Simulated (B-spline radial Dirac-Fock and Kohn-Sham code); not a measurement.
Electron momentum distribution of At²⁹⁺: Compton profiles

System: astatine as At²⁹⁺, 1s2 2s2 2p6 3s2 3p6 3d10 4s2 4p6 4d10 4f10.

Model: the impulse approximation on relativistic Hartree-Fock (Dirac-Fock) wave functions, averaged over the configuration. Program: a B-spline atomic structure program. pz is in atomic units of momentum; subshell profiles are per electron, for a selection of subshells; open shells are spread over both j values by their weights.

| pz | J total | J 4s1/2 | J 4p3/2 | J 4f5/2 | J 4f7/2 |
| --- | --- | --- | --- | --- | --- |
| 0 | 2.725 | 0.127 | 0.0860 | 0.0499 | 0.0504 |
| 0.6 | 2.715 | 0.123 | 0.0860 | 0.0499 | 0.0504 |
| 0.8 | 2.708 | 0.120 | 0.0859 | 0.0499 | 0.0504 |
| 1.1 | 2.694 | 0.114 | 0.0857 | 0.0499 | 0.0504 |
| 1.5 | 2.666 | 0.104 | 0.0850 | 0.0499 | 0.0504 |
| 2 | 2.619 | 0.0897 | 0.0829 | 0.0499 | 0.0504 |
| 2.7 | 2.528 | 0.0678 | 0.0773 | 0.0499 | 0.0504 |
| 3.6 | 2.366 | 0.0430 | 0.0651 | 0.0495 | 0.0500 |
| 4.8 | 2.081 | 0.0223 | 0.0441 | 0.0477 | 0.0481 |
| 6.5 | 1.622 | 0.0140 | 0.0193 | 0.0411 | 0.0412 |
| 8.7 | 1.118 | 0.0133 | 0.00745 | 0.0283 | 0.0280 |
| 12 | 0.6781 | 0.00670 | 0.00637 | 0.0125 | 0.0122 |
| 16 | 0.4122 | 0.00182 | 0.00351 | 0.00402 | 0.00385 |
| 21 | 0.2397 | 0.00135 | 0.000901 | 0.000949 | 0.000892 |
| 29 | 0.1143 | 0.000734 | 0.000429 | 0.000110 | 0.000100 |

J(0) = 2.725. The 4d5/2 subshell gives the largest part, 14 %.

Mean momentum ⟨p⟩ by subshell (a.u.): 1s1/2 96.3, 2s1/2 34.3, 2p1/2 44.8, 2p3/2 37.7, 3s1/2 17.2, 3p1/2 20.5, 3p3/2 18.4, 3d3/2 22.1, 3d5/2 21.4, 4s1/2 9.35, 4p1/2 10.5, 4p3/2 9.71, 4d3/2 10.9, 4d5/2 10.6, 4f5/2 11.7, 4f7/2 11.6.

Values without a named source are computed, but for edge energies of neutral atoms, which are taken from tables.
